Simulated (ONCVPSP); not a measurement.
Pseudopotentials across the periodic table

Generated with ld1.x 7.5 (TM, RRKJ, ultrasoft, PAW), atompaw 4.2 or ONCVPSP 4.0.1. The cutoff is in Ry: for ld1.x and atompaw files where the sum of valence levels is converged to 10 mRy in a Bessel basis, for ONCV files where the hardest occupied wave has 1 mHa per electron of residual kinetic energy. The error is the largest all-electron minus pseudo excitation energy over each file’s own four to seven test configurations (ionisations up to +4, promotions, holes and added fractions of an electron), all of which were solved. The labels leave out finer settings (local radius, basis sizes, second energies), which also bear on the numbers. Spin-polarised tests are not counted. The rows are a selection from randomly drawn settings: files with unsolved tests, undetermined cutoffs or missed reference levels are left out.

A true bound ghost makes a file unfit for plane-wave use even where its test errors are small: the radial tests pick states by their node count and pass the ghost by.

| element | potential | cutoff (Ry) | largest error (meV) | bound ghosts |
| --- | --- | --- | --- | --- |
| O | ONCV, LDA (Perdew-Wang 92), scalar-relativistic, rc 0.70/1.65 (sp), local smoothed, core correction yes, reference 2s2 2p2.5, qcut 11.6/8.1, projectors 2/2 | 90 | +153 | none |
| S | ONCV, PBE, scalar-relativistic, rc 0.75/0.80 (sp), local smoothed, core correction yes, reference 2s2 2p6 3s2 3p4, qcut 13.8/13.8, projectors 2/2 | 372 | +922 | none |
| As | ONCV, revPBE, scalar-relativistic, rc 1.40/1.85/1.40 (spd), local smoothed, core correction yes, reference 4s2 4p2.5, qcut 3.7/4.7/5.9, projectors 2/2/2 | 34 | -251 | d |
| Cd | ONCV, PBE, scalar-relativistic, rc 1.25/1.65/1.55/1.50 (spdf), local smoothed, core correction yes, reference 4s2 4p6 4d10 5s1 5p1, qcut 10.4/8/10.8/8.5, projectors 2/2/1/2 | 78 | -4.2 | none |
| W | ONCV, PBE, scalar-relativistic, rc 1.80/2.30/1.80 (spd), local d, core correction yes, reference 5s2 5p6 5d4 6s1.5 6p0.5, qcut 8.7/6.5/7.2, projectors 2/2/0 | 40 | -9.8 | none |
| Re | ONCV, PBE, fully relativistic, rc 1.88/1.56/1.92 (spd), local smoothed, core correction yes, reference 5s2 5p6 5d5 6s2, qcut 8.3/8.5/5.2, projectors 3/2/2 | 50 | +4.1 | none |
| Fr | ONCV, PW91, non-relativistic, rc 3.60/3.60/3.65 (spd), local smoothed, core correction yes, reference 6s2 6p6 7s1, qcut 4.1/3.8/2.5, projectors 2/2/2 | 10 | -0.5 | none |
| No | ONCV, LDA (Perdew-Wang 92), scalar-relativistic, rc 2.25/2.20/2.30/0.95 (spdf), local smoothed, core correction yes, reference 5f14 6s2 6p6 7s2, qcut 5.6/5.2/4.3/11.5, projectors 3/1/2/1 | 494 | +131 | s, p, d |

Task: Fill in the row for Lu: ONCV, PBEsol, scalar-relativistic, rc 2.15/2.70/0.90/0.75 (spdf), local smoothed, core correction yes, reference 4d10 4f14 5s2 5p6 5d1 6s1.5 6p0.5, qcut 6.7/4.4/19.9/27.3, projectors 2/3/2/2.

Result: cutoff 539 Ry, largest error +128 meV, bound ghosts: s, p.

Cost: 9 timed runs behind this took 2.6 to 13 s of wall time each (median 5.8 s), on one thread (processor not recorded).
